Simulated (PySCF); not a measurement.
C₂F₅, charge +1, singlet, at a GFN2-xTB geometry (a state made from the parent by changing its charge), with bond 5-4 at 3.0 times its length; HF/STO-3G (PySCF).

PySCF was given this input:
```python
from pyscf import gto, scf

mol = gto.M(
    atom='''
F     1.338766   -1.305678   -0.134263
C     0.894708   -0.142957   -0.053038
F     1.692318    0.728383    0.347325
C    -0.677091    0.143629   -0.109560
F    -1.482170   -0.631345    3.754702
F    -0.935542    1.380275   -0.396664
F    -1.295168   -0.688732   -0.886526
''',
    basis='sto-3g',
    charge=1,
    spin=0,
    verbose=5,
)

mf = scf.RHF(mol)
mf.kernel()
mo_i, mo_e, stable_i, stable_e = mf.stability(internal=True, external=True, return_status=True, nroots=6, tol=1e-6)
print('internally stable:', stable_i, ' externally stable:', stable_e)
if not stable_e:
    umf = mf.to_uhf() if not hasattr(mf, 'xc') else mf.to_uks()
    umf.scf_summary = {}
    umf.kernel(umf.make_rdm1(mo_e, umf.mo_occ))
```

**Question.** What does PySCF print? Leave out banner, timings and long lists.

**Answer.** 
```
PySCF version 2.14.0

[INPUT] verbose = 5
[INPUT] max_memory = 4000
[INPUT] num. atoms = 7
[INPUT] num. electrons = 56
[INPUT] charge = 1
[INPUT] spin (= nelec alpha-beta = 2S) = 0
[INPUT] symmetry False subgroup None
[INPUT] Mole.unit = angstrom
[INPUT] Symbol           X                Y                Z      unit          X                Y                Z       unit  Magmom
[...]
[INPUT] ---------------- BASIS SET ----------------
[INPUT] l, kappa, [nprim/nctr], expnt,             c_1 c_2 ...
[INPUT] C
[...]
                                13.045096         0.53532814
                                3.5305122         0.44463454
[...]
                                0.6834831         0.39951283
                                0.2222899         0.70011547
[...]
                                0.6834831         0.60768372
                                0.2222899         0.39195739
[INPUT] F
[...]
                                30.360812         0.53532814
                                8.2168207         0.44463454
[...]
                                1.5022812         0.39951283
                                0.4885885         0.70011547
[...]
                                1.5022812         0.60768372
                                0.4885885         0.39195739

nuclear repulsion = 293.096499328281
number of shells = 21
number of NR pGTOs = 105
number of NR cGTOs = 35
basis = sto-3g
ecp = {}

******** <class 'pyscf.scf.hf.RHF'> ********
method = RHF
initial guess = minao
damping factor = 0
level_shift factor = 0
DIIS = <class 'pyscf.scf.diis.CDIIS'>
diis_start_cycle = 1
diis_space = 8
diis_damp = 0
SCF conv_tol = 1e-09
SCF conv_tol_grad = None
SCF max_cycles = 50
direct_scf = True
direct_scf_tol = 1e-13
Set gradient conv threshold to 3.16228e-05
Initial guess from minao.
E1 = -1365.1137806611307  E2 = 506.4619375006231  Ecoul = 566.6624326658239  Exc = -60.20049516520078
init E= -565.555343832227
cond(S) = 6.333340806227069
  mo_energy =
[-26.40201231 -26.40148014 -26.38967077 -26.38918185 -26.26138116
 -11.12278045 -11.11910768  -2.10131342  -2.00979767  -1.86098343
  -1.82280287  -1.63414484  -1.14428159  -1.00609741  -0.85823624
  -0.84931304  -0.8113451   -0.80120481  -0.75762688  -0.72293497
  -0.67953386  -0.67019491  -0.65214327  -0.64006163  -0.57983473
  -0.57945537  -0.57943736  -0.47911334  -0.13512194   0.0745017
   0.31587397   0.38352148   0.46508819   0.59968845   0.68150087]
[...]
SCF not converged.
<class 'pyscf.scf.hf.RHF'> wavefunction has an internal instability
<class 'pyscf.scf.hf.RHF'> wavefunction has an real -> complex instability
<class 'pyscf.scf.hf.RHF'> wavefunction has an RHF/RKS -> UHF/UKS instability
internally stable: False  externally stable: False
[...]
 -1.23396266e+00 -1.11622946e+00 -1.04169335e+00 -1.01919084e+00
 -9.98104891e-01 -9.15072729e-01 -9.02722351e-01 -8.85040198e-01
 -8.58604450e-01 -8.55451503e-01 -7.85316077e-01 -7.58498477e-01
 -7.45213024e-01 -7.44369413e-01 -6.38799326e-01 -6.37737967e-01
 -1.77490386e-01 -1.46334256e-02  1.78044415e-01  2.64137804e-01
  3.61478503e-01  3.97425465e-01  5.04789828e-01]
  beta  mo_energy =
[-26.472158   -26.47203688 -26.33501785 -26.33487309 -26.06230294
 -11.6741464  -11.5563711   -2.02568303  -1.9453199   -1.90734822
  -1.83223798  -1.43630955  -1.27138986  -1.12908922  -1.04666654
  -1.03883646  -1.02479945  -0.94907267  -0.93274209  -0.91050182
  -0.88702392  -0.87888923  -0.82070835  -0.78335538  -0.75704994
  -0.61325576  -0.58501015  -0.5839673   -0.15372753   0.15404405
   0.24138923   0.25230062   0.34957893   0.37174929   0.47330031]
multiplicity <S^2> = 1.0218244  2S+1 = 2.2555039
E1 = -1358.8264715621967  E2 = 501.1124449882796  Ecoul = 561.9256174392705  Exc = -60.81317245099086
cycle= 12 E= -564.617527245636  delta_E= -3.26e-10  |g|= 5.61e-06  |ddm|= 9.04e-05
  alpha mo_energy =
[-2.64709777e+01 -2.64708612e+01 -2.63316853e+01 -2.63315540e+01
 -2.60918023e+01 -1.16696929e+01 -1.15352858e+01 -2.02013458e+00
 -1.93981969e+00 -1.88949086e+00 -1.81654875e+00 -1.63156675e+00
 -1.23396048e+00 -1.11622680e+00 -1.04168976e+00 -1.01919169e+00
 -9.98101819e-01 -9.15075809e-01 -9.02722359e-01 -8.85036665e-01
 -8.58600187e-01 -8.55454946e-01 -7.85319844e-01 -7.58502465e-01
 -7.45213213e-01 -7.44369874e-01 -6.38799539e-01 -6.37738176e-01
 -1.77487952e-01 -1.46351787e-02  1.78045460e-01  2.64138943e-01
  3.61482547e-01  3.97422146e-01  5.04789994e-01]
  beta  mo_energy =
[-26.47215395 -26.47203283 -26.3350239  -26.33487914 -26.06230316
 -11.67413826 -11.55637417  -2.02567951  -1.94531663  -1.90735153
  -1.83224148  -1.43630976  -1.27138846  -1.12908686  -1.04666343
  -1.0388356   -1.02479916  -0.94907416  -0.93274495  -0.91050165
  -0.88702097  -0.87888722  -0.82071117  -0.78335906  -0.75705117
  -0.61325212  -0.58501036  -0.58396751  -0.15372976   0.15404495
   0.24138985   0.25230041   0.34958246   0.37174667   0.47330133]
multiplicity <S^2> = 1.021824  2S+1 = 2.2555035
E1 = -1358.8264721715154  E2 = 501.1124455975444  Ecoul = 561.9256182496212  Exc = -60.81317265207673
Extra cycle  E= -564.61752724569  delta_E= -5.39e-11  |g|= 3.18e-06  |ddm|= 1.33e-05
converged SCF energy = -564.61752724569  <S^2> = 1.021824  2S+1 = 2.2555035
```

Convergence was not reached.
